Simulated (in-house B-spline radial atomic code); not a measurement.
**Sg⁷⁺: [Rn] 5f13**

Method: Dirac-Kohn-Sham PBEsol, spherical fractional occupations, Fermi nucleus of rms radius 5.96664 fm. Calculated with an all-electron radial atomic-structure program (B-spline basis).

Screening seen three ways: the hydrogenic charge with the same mean radius, Z_r = [3n² - l(l+1)]/(2<r>), the one with the same energy, Z_e = n√(-2ε), and Slater's rules. Values are occupation-weighted means over j. An effective charge above Z reflects the relativistic contraction of the inner shells.

| shell | electrons | ε (eV) | <r> (bohr) | Z_r | Z_e | Slater |
| --- | --- | --- | --- | --- | --- | --- |
| 1s | 2 | -165160 | 0.01088 | 137.83 | 110.18 | 105.70 |
| 2s | 2 | -32756 | 0.04471 | 134.19 | 98.13 | 101.85 |
| 2p | 6 | -26517 | 0.04346 | 115.05 | 88.29 | 101.85 |
| 3s | 2 | -8699.9 | 0.1176 | 114.78 | 75.86 | 94.75 |
| 3p | 6 | -6987.7 | 0.1239 | 100.85 | 67.99 | 94.75 |
| 3d | 10 | -5447.9 | 0.1159 | 90.58 | 60.03 | 84.85 |
| 4s | 2 | -2466.5 | 0.2528 | 94.92 | 53.86 | 78.25 |
| 4p | 6 | -1900.7 | 0.2762 | 83.28 | 47.28 | 78.25 |
| 4d | 10 | -1336.5 | 0.2888 | 72.70 | 39.65 | 66.85 |
| 4f | 14 | -846.52 | 0.2768 | 65.03 | 31.55 | 55.45 |
| 5s | 2 | -668.13 | 0.5062 | 74.08 | 35.04 | 48.35 |
| 5p | 6 | -479.66 | 0.573 | 63.70 | 29.69 | 48.35 |
| 5d | 10 | -284.44 | 0.6606 | 52.22 | 22.86 | 34.85 |
| 6s | 2 | -178.71 | 1.06 | 50.94 | 21.75 | 17.20 |
| 6p | 6 | -128.78 | 1.272 | 41.66 | 18.46 | 17.20 |
| 5f | 13 | -120.02 | 0.8355 | 37.70 | 14.85 | 23.80 |

The least bound orbital is 5f7/2 at -118.3 eV, while the most diffuse is 6p3/2 (<r> = 1.339 bohr against 0.8437 bohr): energy order and size order differ.

Spin-orbit splittings of the orbital energies (j = l + 1/2 above j = l - 1/2 when positive): 2p 7966 eV, 3p 1902 eV, 3d 346.8 eV, 4p 529.7 eV, 4d 90.31 eV, 4f 25.92 eV, 5p 145.1 eV, 5d 21.18 eV, 6p 28.53 eV, 5f 3.912 eV.

For the 1s electron the small component carries 17.9 % of the norm, the zero-frequency Breit interaction raises the level by 852.7 eV, self-energy by 644 eV, and vacuum polarisation lowers it by 203.1 eV.

Time and hardware: the run behind this took 2 s on one thread (processor not recorded).
